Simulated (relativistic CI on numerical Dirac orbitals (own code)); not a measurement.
## Energy levels of Es IV

Calculated at this level of theory: Dirac-Coulomb-Breit CI, KLI orbitals optimised for each configuration, model QED (radiative potential, 1s self-energy scaled to tabulated hydrogen-like ionisation energies), valence Slater integrals scaled by 0.85, P86 correlation estimate, and configurations built on the next ion tied to the tabulated ionisation energy (semi-empirical) (own radial code, finite nucleus).

CI space (outside the closed core [Xe] 4f14 5d10 6s2): 5f10 6p6, 5f9 6p6 6d, 5f9 6p6 7s, 5f9 6p6 7p, 5f9 6p6 7d, 5f9 6p6 8s, 5f9 6p6 6f, 5f12 6p4, 5f11 6p5, 5f8 6p6 7s2. Levels of other configurations are missing.

The lowest level is 5f10 6p6 5I_8, with 76 % of that term; Hund's rules for 5f10 6p6 give 5I with J = 8, in agreement.

```tsv
No.	Configuration	Term	J	E (eV)	%	Next component (%)	Lifetime (s)
1	5f10 6p6	5I	8	0.0000	76	21 3K	
2	5f10 6p6	5I	7	1.3074	89	10 3K	2.12e-02
3	5f10 6p6	3G	5	1.3356	42	28 5F	
4	5f10 6p6	3D	2	1.6200	30	24 3P	
5	5f10 6p6	5I	6	1.6626	50	33 3H	9.96e-01
6	5f10 6p6	5F	4	2.2054	37	31 3F	2.12e+01
7	5f10 6p6	5I	4	2.3298	27	24 3H	1.31e-01
8	5f10 6p6	5I	5	2.3475	48	26 5F	6.29e-02
9	5f10 6p6	3K	8	2.4406	39	20 5I	1.69e-02
10	5f10 6p6	5G	6	2.6905	62	27 5I	2.80e-02
11	5f10 6p6	5S	2	2.7350	50	13 3P	9.23e-02
12	5f10 6p6	3G	4	2.7924	30	22 5G	3.47e-02
13	5f10 6p6	5F	3	2.8443	64	20 3D	6.30e-02
14	5f10 6p6	3D	1	2.9159	46	41 5F	3.35e-02
15	5f10 6p6	5G	5	3.0984	34	34 5F	3.64e-02
16	5f10 6p6	3L	9	3.2895	83	16 3M	1.41e-01
17	5f10 6p6	3K	7	3.3793	55	21 3I	2.99e-02
18	5f10 6p6	3F	2	3.3875	45	19 1D	5.85e-02
19	5f10 6p6	5I	4	3.4794	27	26 3F	2.53e-02
20	5f10 6p6	5G	3	3.5995	36	34 3F	3.44e-02
21	5f10 6p6	3H	6	3.6898	55	16 5G	9.34e-03
22	5f10 6p6	3M	10	3.9095	92	7 1N	2.19e+00
23	5f10 6p6	5G	5	3.9276	43	23 5I	1.33e-02
24	5f10 6p6	3K	6	4.0089	47	22 1I	6.05e-02
25	5f10 6p6	3F	3	4.1779	30	29 3D	3.34e-02
26	5f10 6p6	5F	2	4.1834	57	11 3P	1.58e-02
27	5f10 6p6	3P	0	4.4174	79	16 5D	1.72e-01
28	5f10 6p6	3I	5	4.4322	35	24 3G	2.52e-02
29	5f10 6p6	1L	8	4.4635	46	32 3L	
30	5f10 6p6	1G	4	4.4852	42	19 5D	
31	5f10 6p6	3P	1	4.5052	68	26 5F	
32	5f10 6p6	3G	3	4.5364	40	23 3F	
33	5f10 6p6	3L	8	4.6330	34	30 3K	
34	5f10 6p6	3I	7	4.6635	49	26 1K	
35	5f10 6p6	1D	2	4.6714	26	23 5G	
36	5f10 6p6	3I	6	4.6923	49	18 1I	
37	5f10 6p6	3H	4	4.7649	31	20 3G	
38	5f10 6p6	5G	4	4.9476	59	22 3F	
39	5f10 6p6	3P	2	4.9758	24	22 5G	
40	5f10 6p6	5D	4	5.0213	24	20 3G	
41	5f10 6p6	3F	2	5.0432	40	19 5D	
42	5f10 6p6	3L	7	5.1334	50	22 3I	
43	5f10 6p6	3M	9	5.2272	83	16 3L	
44	5f10 6p6	5D	1	5.2407	68	14 3P	
45	5f10 6p6	3H	6	5.3343	47	33 3K
```

Energies count from the lowest computed level; lifetimes are radiative, by E1, M1, E2 decay to levels of this space only; some are left blank where a channel outside the calculation adds to the decay or the decay crosses a small, uncertain gap.

The mean weight of the leading LS term, summed over parents, in these 45 levels is 49 %, and that of the leading jj configuration (from the same eigenvectors) 68 %, so jj coupling describes them better and the LS labels are nominal.

Configurations that consist of the next ion and one excited electron were tied to the tabulated ionisation energy; Rydberg ones are usually within 1,000 to 3,000 cm⁻¹ and the lowest ones within about 6,000 (9,000 in d shells), while levels on excited terms of the next ion carry the error of that term, and the other configurations can be misplaced by 10,000 cm⁻¹ or more. Rates follow the energies as ν³ (E1, M1) or ν⁵ (E2), so rates, branching and lifetimes can be off by large factors. The fine structure of a lone outer electron comes out too small, for d and f at times inverted, and misplaced configurations move strength between like terms.

LS names give the leading component of a level, which can be under half, so a name can repeat, a term be missing and a line seem to break the LS rules.

Time and hardware: the run behind this took 20 s of wall time on one thread (processor not recorded).
